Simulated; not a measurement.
CH6BBrSi, SMILES `B[SiH2]CBr` at its PBE0-D4/def2-TZVP geometry, where that method's forces vanish. The species carries charge 0 and has multiplicity 1.

| atom | x (Å) | y (Å) | z (Å) |
| --- | --- | --- | --- |
| B1 | -1.0293 | -1.2842 | 1.0077 |
| Si2 | 0.5080 | -0.4432 | 0.0204 |
| C3 | 0.1171 | 1.2723 | -0.6544 |
| Br4 | 1.6526 | 2.0108 | -1.5949 |
| H5 | -2.0946 | -0.7581 | 1.1486 |
| H6 | -0.8890 | -2.3718 | 1.4860 |
| H7 | 1.6769 | -0.3364 | 0.9386 |
| H8 | 0.8914 | -1.3246 | -1.1186 |
| H9 | -0.7041 | 1.2554 | -1.3703 |
| H10 | -0.1291 | 1.9798 | 0.1368 |

Task: For each bond, give half the difference of the two atoms' forces along it (eV/Å; positive pushes the atoms apart) under PBE-D4, r2SCAN-D4, B3LYP-D4, ωB97M-V in def2-TZVPP. (Estimate.)

Result: the program gave:
| bond | length (Å) | PBE-D4 | r2SCAN-D4 | B3LYP-D4 | ωB97M-V |
| --- | --- | --- | --- | --- | --- |
| B1–Si2 | 2.011 | -0.16 | -0.02 | 0.06 | 0.09 |
| B1–H5 | 1.196 | 0.10 | -0.02 | -0.10 | -0.11 |
| B1–H6 | 1.196 | 0.09 | -0.02 | -0.10 | -0.12 |
| Si2–C3 | 1.884 | -0.04 | -0.04 | 0.06 | 0.08 |
| Si2–H7 | 1.490 | 0.13 | 0.00 | -0.09 | -0.13 |
| Si2–H8 | 1.490 | 0.13 | 0.00 | -0.08 | -0.13 |
| C3–Br4 | 1.946 | 0.25 | 0.27 | 0.41 | 0.07 |
| C3–H9 | 1.090 | 0.11 | -0.04 | -0.12 | -0.08 |
| C3–H10 | 1.090 | 0.11 | -0.04 | -0.12 | -0.08 |

B3LYP here is the variant with VWN-RPA as its local correlation; programs differ in this.

Wall times of runs on this molecule (10 atoms): PBE-D4/def2-TZVPP single point, 1.9 s; PBE0-D4/def2-TZVPP single point, 3.2 s; r2SCAN-D4/def2-TZVPP single point, 4.7 s; B3LYP-D4/def2-TZVPP single point, 4.8 s; wB97M-V/def2-TZVPP single point, 12 s; PBE0-D4/def2-TZVP relaxation, 28 s. They ran on 4 threads of Arm Neoverse V2. The hosts were shared with other jobs. The program was a development build.
